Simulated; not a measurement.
Trial structure: CH5AlO (intended: SMILES C[O][AlH2]), all coordinates scaled by 1.40.

```xyz
8

C     -1.6642    -0.1304     0.0858
O     -0.1840    -1.3237    -0.4121
Al     2.0712    -0.0580    -0.1776
H     -1.5512     0.3202     1.5733
H     -2.9984    -0.9113    -0.0633
H     -1.7382     1.1043    -0.8622
H      3.1735    -0.0926     1.7669
H      2.8912     1.0915    -1.9107
```
Charge 0, spin multiplicity 1.

Q: Where does a relaxation with PBE/def2-TZVP, restricted take it?

A: After 12 energy evaluations the energy has fallen by 273.6 kcal/mol and the intended bonds are there. Against the start: Newly counted as bonds: C1–O2 (1.97 → 1.39 Å), C1–H4 (1.56 → 1.10 Å), C1–H5 (1.55 → 1.10 Å), C1–H6 (1.56 → 1.10 Å), O2–Al3 (2.60 → 1.67 Å), Al3–H7 (2.24 → 1.59 Å), Al3–H8 (2.24 → 1.59 Å). The end point (Cs): first-order saddle, 136i cm⁻¹. The lowest imaginary mode moves mainly H6, H4, H7, H8, O2. The symmetry of the start probably held the run here.
Followed downhill from there, the structure relaxes by a further 2.19 kcal/mol and now the bonds are those of the previous point (now against before: sorted bond angles differing by up to 45°). The end point (Cs): minimum.

Final geometry:
```xyz
8

C     -1.2685    -0.0160     0.0124
O      0.0171    -0.3258     0.5140
Al     1.5859     0.0115    -0.0638
H     -1.8289     0.5732     0.7570
H     -1.8309    -0.9453    -0.1771
H     -1.2319     0.5628    -0.9287
H      2.7753    -0.5347     0.8325
H      1.7450     0.8286    -1.4252
```

Another start of this set ends 24.0 kcal/mol lower at this level ([CH3][AlH][OH]; Cs). Bonds are judged by distance (1.2 times the sum of covalent radii, 1.32 for bridging hydrogen, 1.5 where pieces are held stiffly; atoms across a flat four-ring of two O, N, S or halogen bridges, and doubly bridged s-block atoms, are not joined).
